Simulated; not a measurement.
## Nudged elastic band run: C$_{2}$H$_{6}$BClO

input.yaml

```yaml
crystal:
  periodic: [false, false, false]
  atoms:
    - { symbol: C, position_ang: [-1.598314, 0.857519, -0.768111] }
    - { symbol: O, position_ang: [-0.815199, -0.068296, -0.006978] }
    - { symbol: B, position_ang: [0.53931, -0.097271, -0.094793] }
    - { symbol: C, position_ang: [1.306591, -1.118455, 0.840536] }
    - { symbol: Cl, position_ang: [2.226834, -0.051036, 2.009123] }
    - { symbol: H, position_ang: [-0.962975, 1.478999, -1.433297] }
    - { symbol: H, position_ang: [-2.154506, 1.511546, -0.066603] }
    - { symbol: H, position_ang: [-2.32983, 0.286752, -1.374822] }
    - { symbol: H, position_ang: [1.137194, 0.648398, -0.852371] }
    - { symbol: H, position_ang: [2.065605, -1.734829, 0.320002] }
    - { symbol: H, position_ang: [0.650491, -1.770327, 1.448014] }
basis:
  gaussian: { orbitals: cc-pVDZ }
hamiltonian:
  xc: pbe
neb:
  order_check: false
  images: 7
  f_tol: 0.03
  max_iterations: 60
  final_atoms:
    - { symbol: C, position_ang: [-0.93567352, 0.91471046, -0.14454042] }
    - { symbol: O, position_ang: [-1.24507916, -0.40053445, -0.8485153] }
    - { symbol: B, position_ang: [0.38402354, 0.10992525, -0.36211198] }
    - { symbol: C, position_ang: [0.94767737, -0.82679301, 0.79151757] }
    - { symbol: Cl, position_ang: [2.09978945, 0.24018159, 1.73702037] }
    - { symbol: H, position_ang: [-1.23143241, 1.77714887, -0.76630761] }
    - { symbol: H, position_ang: [-1.46900265, 0.88808931, 0.82076682] }
    - { symbol: H, position_ang: [-1.2589022, -0.20578222, -1.80906759] }
    - { symbol: H, position_ang: [1.03871653, 0.31943087, -1.36608225] }
    - { symbol: H, position_ang: [1.54792258, -1.69240839, 0.45233141] }
    - { symbol: H, position_ang: [0.18716145, -1.18096828, 1.51568899] }
  initial_path:
    images:
      - { positions_ang: [[-1.598314, 0.857519, -0.768111], [-0.815199, -0.068296, -0.006978], [0.53931, -0.097271, -0.094793], [1.306591, -1.118455, 0.840536], [2.226834, -0.051036, 2.009123], [-0.962975, 1.478999, -1.433297], [-2.154506, 1.511546, -0.066603], [-2.32983, 0.286752, -1.374822], [1.137194, 0.648398, -0.852371], [2.065605, -1.734829, 0.320002], [0.650491, -1.770327, 1.448014]] }
      - { positions_ang: [[-1.55467885, 0.85515926, -0.69329429], [-0.8163191, -0.1147753, -0.24624744], [0.54473876, -0.12216546, -0.20940882], [1.26125017, -1.05932696, 0.83276897], [2.10840502, 0.0448946, 1.97594292], [-0.97978274, 1.57069519, -1.30017521], [-1.97624944, 1.36609627, 0.11005529], [-2.25826572, 0.2156882, -1.32751606], [1.20365733, 0.57130313, -0.93669421], [2.00265918, -1.71766481, 0.39542449], [0.52978638, -1.66690413, 1.41984437]] }
      - { positions_ang: [[-1.51104369, 0.85279952, -0.61847757], [-0.8174392, -0.1612546, -0.48551688], [0.55016753, -0.14705992, -0.32402465], [1.21590934, -1.00019892, 0.82500194], [1.98997605, 0.1408252, 1.94276284], [-0.99659048, 1.66239139, -1.16705342], [-1.79799288, 1.22064655, 0.28671358], [-2.18670145, 0.1446244, -1.28021013], [1.27012065, 0.49420826, -1.02101743], [1.93971337, -1.70050062, 0.47084698], [0.40908177, -1.56348126, 1.39167474]] }
      - { positions_ang: [[-1.46740854, 0.85043978, -0.54366086], [-0.81855929, -0.2077339, -0.72478632], [0.55559629, -0.17195438, -0.43864047], [1.17056851, -0.94107087, 0.81723491], [1.87154707, 0.2367558, 1.90958276], [-1.01339822, 1.75408758, -1.03393163], [-1.61973633, 1.07519682, 0.46337186], [-2.11513717, 0.07356059, -1.23290419], [1.33658398, 0.41711339, -1.10534064], [1.87676755, -1.68333643, 0.54626947], [0.28837715, -1.46005839, 1.36350511]] }
      - { positions_ang: [[-1.42377338, 0.84808005, -0.46884415], [-0.81967939, -0.2542132, -0.96405577], [0.56102506, -0.19684884, -0.5532563], [1.12522767, -0.88194283, 0.80946788], [1.7531181, 0.3326864, 1.87640268], [-1.03020597, 1.84578378, -0.90080984], [-1.44147977, 0.92974709, 0.64003015], [-2.04357289, 0.00249679, -1.18559826], [1.40304731, 0.34001853, -1.18966385], [1.81382173, -1.66617224, 0.62169197], [0.16767253, -1.35663552, 1.33533548]] }
      - { positions_ang: [[-1.30174842, 0.86473765, -0.38776822], [-0.92602934, -0.29079351, -0.93517065], [0.51677468, -0.12015532, -0.50547022], [1.0808401, -0.86815538, 0.8049803], [1.83978593, 0.3095602, 1.8415571], [-1.08051258, 1.82862505, -0.86718428], [-1.44836049, 0.91933265, 0.68521432], [-1.84740522, -0.04957296, -1.34146559], [1.31196461, 0.33487161, -1.23376845], [1.74734694, -1.67273128, 0.57935183], [0.17254476, -1.31271871, 1.38042386]] }
      - { positions_ang: [[-1.17972345, 0.88139525, -0.30669228], [-1.03237928, -0.32737382, -0.90628553], [0.4725243, -0.04346179, -0.45768414], [1.03645252, -0.85436792, 0.80049272], [1.92645377, 0.28643399, 1.80671153], [-1.13081919, 1.81146633, -0.83355872], [-1.45524121, 0.9089182, 0.73039849], [-1.65123754, -0.10164272, -1.49733292], [1.22088192, 0.3297247, -1.27787305], [1.68087215, -1.67929032, 0.53701169], [0.17741699, -1.2688019, 1.42551224]] }
      - { positions_ang: [[-1.05769848, 0.89805285, -0.22561635], [-1.13872922, -0.36395413, -0.87740042], [0.42827392, 0.03323173, -0.40989806], [0.99206495, -0.84058047, 0.79600514], [2.01312161, 0.26330779, 1.77186595], [-1.1811258, 1.7943076, -0.79993317], [-1.46212193, 0.89850375, 0.77558265], [-1.45506987, -0.15371247, -1.65320026], [1.12979923, 0.32457779, -1.32197765], [1.61439737, -1.68584935, 0.49467155], [0.18228922, -1.22488509, 1.47060061]] }
      - { positions_ang: [[-0.93567352, 0.91471046, -0.14454042], [-1.24507916, -0.40053445, -0.8485153], [0.38402354, 0.10992525, -0.36211198], [0.94767737, -0.82679301, 0.79151757], [2.09978945, 0.24018159, 1.73702037], [-1.23143241, 1.77714887, -0.76630761], [-1.46900265, 0.88808931, 0.82076682], [-1.2589022, -0.20578222, -1.80906759], [1.03871653, 0.31943087, -1.36608225], [1.54792258, -1.69240839, 0.45233141], [0.18716145, -1.18096828, 1.51568899]] }
```

Run as:

```bash
$ dft run input.yaml --threads 2 --pin off --max-ram 3072MiB --backend cpu --events-out ev --progress --plain --runs-dir out
```

Output, in part (warnings, iteration lines):

```
NEB end point (image 0): max|allowed force component| = 1.205e-2 eV/Å (the criterion of neb.relax_end_points is 1.000e-2)
NEB end point (image 8): max|allowed force component| = 7.959e-3 eV/Å (the criterion of neb.relax_end_points is 1.000e-2)
NEB iter   1: max|band force component| = 1.190e1 eV/Å  barrier→ = 5.6472 eV  barrier← = 4.1259 eV  Δτ_max = 0.1998 Å  (256 SCF iters)
NEB iter   2: max|band force component| = 4.219e0 eV/Å  barrier→ = 5.1777 eV  barrier← = 3.6564 eV  Δτ_max = 0.2000 Å  (241 SCF iters)
NEB iter   3: max|band force component| = 2.612e0 eV/Å  barrier→ = 4.3421 eV  barrier← = 2.8208 eV  Δτ_max = 0.1988 Å  (228 SCF iters)
NEB iter   4: max|band force component| = 3.613e0 eV/Å  barrier→ = 3.5830 eV  barrier← = 2.0617 eV  Δτ_max = 0.1003 Å  (227 SCF iters)
NEB iter   5: max|band force component| = 1.522e0 eV/Å  barrier→ = 3.3303 eV  barrier← = 1.8090 eV  Δτ_max = 0.1916 Å  (210 SCF iters)
NEB iter   6: max|band force component| = 1.107e0 eV/Å  barrier→ = 3.4986 eV  barrier← = 1.9773 eV  Δτ_max = 0.1930 Å  (216 SCF iters)
NEB iter   7: max|band force component| = 1.492e0 eV/Å  barrier→ = 3.5311 eV  barrier← = 2.0098 eV  Δτ_max = 0.0954 Å  (222 SCF iters)
NEB iter   8: max|band force component| = 1.355e0 eV/Å  barrier→ = 3.3179 eV  barrier← = 1.7966 eV  Δτ_max = 0.1005 Å  (210 SCF iters)
NEB iter   9: max|band force component| = 1.491e0 eV/Å  barrier→ = 2.8530 eV  barrier← = 1.3317 eV  Δτ_max = 0.0500 Å  (215 SCF iters)
NEB iter  10: max|band force component| = 1.426e0 eV/Å  barrier→ = 2.6305 eV  barrier← = 1.1092 eV  Δτ_max = 0.1005 Å  (210 SCF iters)
NEB iter  11: max|band force component| = 1.190e0 eV/Å  barrier→ = 2.5235 eV  barrier← = 1.0023 eV  Δτ_max = 0.2000 Å  (209 SCF iters)
NEB iter  12: max|band force component| = 1.125e0 eV/Å  barrier→ = 2.9804 eV  barrier← = 1.4591 eV  Δτ_max = 0.2000 Å  (232 SCF iters)
NEB iter  13: max|band force component| = 1.135e0 eV/Å  barrier→ = 3.3614 eV  barrier← = 1.8401 eV  Δτ_max = 0.2000 Å  (215 SCF iters)
NEB iter  14: max|band force component| = 1.693e0 eV/Å  barrier→ = 3.7451 eV  barrier← = 2.2238 eV  Δτ_max = 0.1003 Å  (223 SCF iters)
NEB iter  15: max|band force component| = 2.342e0 eV/Å  barrier→ = 3.3971 eV  barrier← = 1.8758 eV  Δτ_max = 0.0504 Å  (217 SCF iters)
NEB iter  16: max|band force component| = 2.244e0 eV/Å  barrier→ = 3.1194 eV  barrier← = 1.5981 eV  Δτ_max = 0.0988 Å  (213 SCF iters)
NEB iter  17: max|band force component| = 2.324e0 eV/Å  barrier→ = 2.8026 eV  barrier← = 1.2813 eV  Δτ_max = 0.1000 Å  (213 SCF iters)
NEB iter  18: max|band force component| = 1.838e0 eV/Å  barrier→ = 2.3927 eV  barrier← = 0.8714 eV  Δτ_max = 0.1950 Å  (210 SCF iters)
NEB iter  19: max|band force component| = 2.727e0 eV/Å  barrier→ = 1.9623 eV  barrier← = 0.4410 eV  Δτ_max = 0.2000 Å  (229 SCF iters)
NEB iter  20: max|band force component| = 8.255e-1 eV/Å  barrier→ = 2.0784 eV  barrier← = 0.5571 eV  Δτ_max = 0.1987 Å  (224 SCF iters)
NEB iter  21: max|band force component| = 6.409e-1 eV/Å  barrier→ = 2.1199 eV  barrier← = 0.5986 eV  Δτ_max = 0.1984 Å  (225 SCF iters)
NEB iter  22: max|band force component| = 8.234e-1 eV/Å  barrier→ = 2.1590 eV  barrier← = 0.6377 eV  Δτ_max = 0.0998 Å  (215 SCF iters)
NEB iter  23: max|band force component| = 6.394e-1 eV/Å  barrier→ = 2.1886 eV  barrier← = 0.6673 eV  Δτ_max = 0.1007 Å  (210 SCF iters)
NEB iter  24: max|band force component| = 7.533e-1 eV/Å  barrier→ = 2.2030 eV  barrier← = 0.6817 eV  Δτ_max = 0.1002 Å  (210 SCF iters)
NEB iter  25: max|band force component| = 5.767e-1 eV/Å  barrier→ = 2.1465 eV  barrier← = 0.6252 eV  Δτ_max = 0.1991 Å  (209 SCF iters)
NEB iter  26: max|band force component| = 8.586e-1 eV/Å  barrier→ = 2.0361 eV  barrier← = 0.5149 eV  Δτ_max = 0.2000 Å  (235 SCF iters)
NEB iter  27: max|band force component| = 5.062e-1 eV/Å  barrier→ = 1.9354 eV  barrier← = 0.4141 eV  Δτ_max = 0.2000 Å  (216 SCF iters)
NEB iter  28: max|band force component| = 8.219e-1 eV/Å  barrier→ = 1.8597 eV  barrier← = 0.3384 eV  Δτ_max = 0.1010 Å  (221 SCF iters)
NEB iter  29: max|band force component| = 6.330e-1 eV/Å  barrier→ = 1.8459 eV  barrier← = 0.3246 eV  Δτ_max = 0.1005 Å  (206 SCF iters)
NEB iter  30: max|band force component| = 6.283e-1 eV/Å  barrier→ = 1.8548 eV  barrier← = 0.3335 eV  Δτ_max = 0.1004 Å  (207 SCF iters)
NEB iter  31: max|band force component| = 7.342e-1 eV/Å  barrier→ = 1.8695 eV  barrier← = 0.3482 eV  Δτ_max = 0.1997 Å  (200 SCF iters)
NEB iter  32: max|band force component| = 1.242e0 eV/Å  barrier→ = 2.1841 eV  barrier← = 0.6628 eV  Δτ_max = 0.1996 Å  (232 SCF iters)
NEB iter  33: max|band force component| = 1.989e0 eV/Å  barrier→ = 2.7314 eV  barrier← = 1.2101 eV  Δτ_max = 0.1964 Å  (213 SCF iters)
NEB iter  34: max|band force component| = 3.341e0 eV/Å  barrier→ = 3.2401 eV  barrier← = 1.7188 eV  Δτ_max = 0.1974 Å  (231 SCF iters)
NEB iter  35: max|band force component| = 3.667e0 eV/Å  barrier→ = 3.8018 eV  barrier← = 2.2805 eV  Δτ_max = 0.2000 Å  (220 SCF iters)
NEB iter  36: max|band force component| = 3.548e0 eV/Å  barrier→ = 4.3304 eV  barrier← = 2.8091 eV  Δτ_max = 0.1982 Å  (226 SCF iters)
NEB iter  37: max|band force component| = 4.107e0 eV/Å  barrier→ = 4.6746 eV  barrier← = 3.1533 eV  Δτ_max = 0.2000 Å  (218 SCF iters)
NEB iter  38: max|band force component| = 4.505e0 eV/Å  barrier→ = 5.4538 eV  barrier← = 3.9325 eV  Δτ_max = 0.1985 Å  (216 SCF iters)
NEB iter  39: max|band force component| = 4.878e0 eV/Å  barrier→ = 5.4847 eV  barrier← = 3.9634 eV  Δτ_max = 0.1964 Å  (218 SCF iters)
NEB iter  40: max|band force component| = 5.580e0 eV/Å  barrier→ = 5.7359 eV  barrier← = 4.2147 eV  Δτ_max = 0.1982 Å  (213 SCF iters)
NEB iter  41: max|band force component| = 5.381e0 eV/Å  barrier→ = 5.9695 eV  barrier← = 4.4482 eV  Δτ_max = 0.2000 Å  (218 SCF iters)
NEB iter  42: max|band force component| = 4.968e0 eV/Å  barrier→ = 6.0935 eV  barrier← = 4.5722 eV  Δτ_max = 0.1996 Å  (207 SCF iters)
NEB iter  43: max|band force component| = 3.576e0 eV/Å  barrier→ = 6.3827 eV  barrier← = 4.8614 eV  Δτ_max = 0.1994 Å  (214 SCF iters)
NEB iter  44: max|band force component| = 3.204e0 eV/Å  barrier→ = 6.3908 eV  barrier← = 4.8695 eV  Δτ_max = 0.2000 Å  (215 SCF iters)
NEB iter  45: max|band force component| = 2.283e0 eV/Å  barrier→ = 5.9308 eV  barrier← = 4.4095 eV  Δτ_max = 0.2000 Å  (210 SCF iters)
NEB iter  46: max|band force component| = 1.725e0 eV/Å  barrier→ = 5.8500 eV  barrier← = 4.3287 eV  Δτ_max = 0.2000 Å  (221 SCF iters)
NEB iter  47: max|band force component| = 5.201e0 eV/Å  barrier→ = 5.6558 eV  barrier← = 4.1345 eV  Δτ_max = 0.1001 Å  (217 SCF iters)
NEB iter  48: max|band force component| = 3.682e0 eV/Å  barrier→ = 4.9185 eV  barrier← = 3.3972 eV  Δτ_max = 0.1998 Å  (208 SCF iters)
NEB iter  49: max|band force component| = 3.291e0 eV/Å  barrier→ = 3.8317 eV  barrier← = 2.3104 eV  Δτ_max = 0.2000 Å  (217 SCF iters)
NEB iter  50: max|band force component| = 3.724e0 eV/Å  barrier→ = 2.5553 eV  barrier← = 1.0340 eV  Δτ_max = 0.2000 Å  (219 SCF iters)
NEB iter  51: max|band force component| = 4.050e0 eV/Å  barrier→ = 1.6648 eV  barrier← = 0.1435 eV  Δτ_max = 0.2000 Å  (219 SCF iters)
NEB iter  52: max|band force component| = 2.022e0 eV/Å  barrier→ = 1.8974 eV  barrier← = 0.3761 eV  Δτ_max = 0.2000 Å  (227 SCF iters)
NEB iter  53: max|band force component| = 1.056e0 eV/Å  barrier→ = 1.8182 eV  barrier← = 0.2969 eV  Δτ_max = 0.2000 Å  (225 SCF iters)
NEB iter  54: max|band force component| = 9.419e-1 eV/Å  barrier→ = 1.6784 eV  barrier← = 0.1571 eV  Δτ_max = 0.2000 Å  (226 SCF iters)
NEB iter  55: max|band force component| = 7.167e-1 eV/Å  barrier→ = 1.6071 eV  barrier← = 0.0859 eV  Δτ_max = 0.1991 Å  (226 SCF iters)
NEB iter  56: max|band force component| = 6.636e-1 eV/Å  barrier→ = 1.6124 eV  barrier← = 0.0911 eV  Δτ_max = 0.1974 Å  (211 SCF iters)
NEB iter  57: max|band force component| = 3.330e0 eV/Å  barrier→ = 1.5986 eV  barrier← = 0.0773 eV  Δτ_max = 0.1007 Å  (221 SCF iters)
NEB iter  58: max|band force component| = 6.074e-1 eV/Å  barrier→ = 1.5974 eV  barrier← = 0.0761 eV  Δτ_max = 0.1986 Å  (209 SCF iters)
NEB iter  59: max|band force component| = 2.497e-1 eV/Å  barrier→ = 1.5984 eV  barrier← = 0.0771 eV  CI = image 7  Δτ_max = 0.1990 Å  (213 SCF iters)
NEB iter  60: max|band force component| = 2.283e-1 eV/Å  barrier→ = 1.6000 eV  barrier← = 0.0787 eV  CI = image 7  Δτ_max = 0.1989 Å  (210 SCF iters)
Error: NEB band did not converge after 60 iterations: max|band force component| = 2.28e-1 eV/Å (threshold 3.0e-2); raise `neb.max_iterations` in a new run, which can start from the last band evaluated (`neb.initial_path`, with `crystal.atoms` and `neb.final_atoms` set to its first and last images), …
```

It did not converge within its limit. The band didn't meet its force threshold, so its energies are provisional: the largest band force was still 0.23 eV/Å, and over the last iterations the top stayed at 1.60 eV. Neighbouring images lie up to 3.5 Å apart, so the band is torn or far too coarse. The orbitals stay closed-shell, which can raise the energy where a bond breaks towards radicals; this wasn't checked here.

Final band (atoms are numbered from 1 in the order of the input):

```csv
image,path coordinate (Å),energy (kcal/mol),C1–H8 (Å),C1–B3 (Å),O2–H8 (Å)
0,0.00,0.0,1.11,2.44,2.07
1,3.51,1.4,1.11,2.45,2.11
2,7.02,1.8,1.11,2.41,2.08
3,10.53,3.5,1.11,2.52,2.08
4,14.03,3.1,1.11,2.48,2.06
5,17.53,36.2,2.03,1.56,0.98
6,21.03,29.5,2.02,1.57,0.99
7,24.53,36.9,1.95,1.58,0.98
8,27.90,35.1,2.03,1.56,0.98
```

Run time: 7.9 min on 2 threads of AMD EPYC 9R14 (Zen 4), with other jobs on the host, peak memory 0.18 GiB.
